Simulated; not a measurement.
Values are calculated unless marked as measured or tabulated.
Fm3+, configuration [Rn] 5f10.5 7s0.5 (fractional occupations, a model configuration). Code: a radial shooting solver on a logarithmic mesh with Libxc functionals. Model: scalar-relativistic Kohn-Sham, PBEsol, spin-polarised, spherical densities, point nucleus; open shells are filled with parallel spins first (spin-orbit coupling, left out, can overturn this in heavy ions).

Unscreened Slater integrals over Kohn-Sham orbitals (eV). They are taken over the spin-up orbitals. Empty in this configuration: 6d.

integral     value
F0(7s,7s)   8.5405
F0(7s,5f)   10.729
G3(7s,5f)  0.65877
F0(7s,6p)   10.236
G1(7s,6p)   1.2304
F0(7s,6s)   10.541
G0(7s,6s)  0.50108
F0(7s,6d)   9.4078
G2(7s,6d)   3.5110
F0(5f,5f)   23.794
F2(5f,5f)   11.861
F4(5f,5f)   7.7656
F6(5f,5f)   5.7105
F0(5f,6p)   18.320
F2(5f,6p)   7.9160
G2(5f,6p)   4.8898
G4(5f,6p)   3.6622
F0(5f,6s)   21.311
G3(5f,6s)   6.4682
F0(5f,6d)   13.556
F2(5f,6d)   4.3190
F4(5f,6d)   2.2487
G1(5f,6d)   2.1441
G3(5f,6d)   1.6915
G5(5f,6d)   1.2984
F0(6p,6p)   16.030
F2(6p,6p)   8.7897
F0(6p,6s)   17.573
G1(6p,6s)   10.721
F0(6p,6d)   12.702
F2(6p,6d)   6.1277
G1(6p,6d)   6.7216
G3(6p,6d)   4.2301
F0(6s,6s)   19.929
F0(6s,6d)   13.297
G2(6s,6d)   3.1798
F0(6d,6d)   11.001
F2(6d,6d)   5.9205
F4(6d,6d)   3.9677

Derived for the open shells (J is the average intra-shell exchange parameter used in DFT+U). 5f: F4/F2 = 0.655, F6/F2 = 0.481, J = (286 F2 + 195 F4 + 250 F6)/6435 = 0.9843 eV.

The run behind this took 0.43 s of wall time on one thread (processor not recorded).
